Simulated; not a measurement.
H4NSi, SMILES `[NH+][SiH3]` (charge 1, multiplicity 3).

Cartesian coordinates (Å):
```xyz
6

N      1.1501    -0.2091    -0.0335
Si    -0.6212     0.1129     0.0183
H      2.1599    -0.3927    -0.0637
H     -1.1249    -0.9505    -0.8752
H     -0.8941    -0.0538     1.4608
H     -0.6698     1.4931    -0.5067
```
Charge +1, spin multiplicity 3.

Problem. Give the CASSCF energy and the corrected energy for frozen-core SC-NEVPT2@CASSCF(2e,2o)/cc-pVTZ // B3LYP-D3(BJ)/def2-TZVP.

Solution. A triplet with two electrons in two orbitals is a single configuration with both active orbitals singly occupied, so the CASSCF energy equals the restricted open-shell Hartree–Fock energy.
```
Property                   Result
-------------------  ------------
CASSCF energy        -345.3992 Ha
corrected energy     -345.6596 Ha
```
